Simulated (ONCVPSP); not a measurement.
**Logarithmic derivatives: Fr, ONCV**

Fr, optimised norm-conserving Vanderbilt (ONCV), made with ONCVPSP 4.0.1 (LDA (Perdew-Zunger), fully relativistic). Core [Xe] 4f14 5d10, reference 6s2 6p6 7s1. Waves: 6s+7s: rc 2.45 bohr, ncon 4, nbas 7, qcut 3.8 1/bohr, 2 projectors; 6p: rc 3.25 bohr, ncon 5, nbas 8, qcut 4.2 1/bohr, 2 projectors, debl 0.5 Ha; d scattering state at 0.08 Ha: rc 2.90 bohr, ncon 3, nbas 6, qcut 3.6 1/bohr, 2 projectors, debl 3.1 Ha; f scattering state at 0.19 Ha: rc 3.40 bohr, ncon 4, nbas 8, qcut 3.4 1/bohr, 2 projectors, debl 1.1 Ha. Local part: polynomial inside 2.00 bohr (lpopt 4, dvloc0 3 Ha). Core correction: Teter function, fcfact 4.5, rcfact 1.4.

Open shells are filled in proportion to 2j + 1.

The phase is arctan(r·R′/R) of the radial function R(r), unwrapped; energies in Ha, scanned from -3 to 5 Ha. A pole is an energy at which the radial function vanishes at the test radius. The pseudo phase is shifted by a multiple of π to meet the all-electron one at the reference energy, and phase errors are pseudo minus all-electron; the curves can meet again beyond the range given. Levels narrower than the energy grid can be missing from the lists of poles. n/a: not evaluated, since a narrow level or a reset projector energy made the automatic matching unsafe.

Question: For each channel, where are the poles, and over which energies does the pseudopotential scatter like the atom?

Answer:

| channel | radius (bohr) | reference energy (Ha) | poles, all-electron | poles, pseudo | unbroken range about the reference energy with phases within 0.05 rad | phase error 1 Ha above the reference energy (rad) |
| --- | --- | --- | --- | --- | --- | --- |
| s | 2.48 | -0.09 | -0.66, 4.00 | -0.66, 3.59 | below 3.9 | -0.007 |
| p3/2 | 3.31 | -0.41 | -0.21, 2.20 | -0.21, 2.18 | below 3.2 | -0.000 |
| p1/2 | 3.31 | -0.58 | -0.46, 1.84 | -0.46, 1.79, 4.24 | below 2.5 | -0.002 |
| d5/2 | 2.95 | 0.08 | 1.03, 4.50 | 1.01, 4.37 | n/a | n/a |
| d3/2 | 2.95 | 0.08 | 0.96, 4.37 | 0.94, 4.28 | n/a | n/a |
| f7/2 | 3.45 | 0.19 | 0.47, 1.91, 4.49 | 0.48, 1.96 | below 2.4 | +0.001 |
| f5/2 | 3.45 | 0.19 | 0.46, 1.89, 4.46 | 0.46, 1.93 | below 2.4 | +0.001 |

Phases in the d5/2 channel:

```tsv
E (Ha)	all-electron	pseudo
-2.98	1.404	-1.737
-2.76	1.395	-1.745
-2.54	1.385	-1.754
-2.32	1.371	-1.765
-2.10	1.335	-1.777
-1.88	-1.779	-1.793
-1.66	-1.805	-1.812
-1.44	-1.831	-1.836
-1.22	-1.864	-1.868
-1.00	-1.910	-1.914
-0.78	-1.980	-1.984
-0.56	-2.100	-2.104
-0.34	-2.350	-2.355
-0.12	-2.986	-2.989
0.10	-3.905	-3.905
0.32	-4.340	-4.341
0.54	-4.525	-4.527
0.76	-4.628	-4.631
0.98	-4.698	-4.702
1.20	-4.756	-4.762
1.42	-4.813	-4.821
1.64	-4.881	-4.892
1.86	-4.980	-4.999
2.08	-5.175	-5.211
2.30	-5.740	-5.831
2.52	-6.920	-6.968
2.74	-7.416	-7.423
2.96	-7.589	-7.590
3.18	-7.675	-7.675
3.40	-7.728	-7.728
3.62	-7.765	-7.766
3.84	-7.793	-7.796
4.06	-7.816	-7.821
4.28	-7.836	-7.845
4.50	-7.854	-7.868
4.72	-7.872	-7.894
4.94	-7.890	-7.927
```

Cost: the ONCVPSP run behind this needed 11 s of wall time on one thread (processor not recorded).
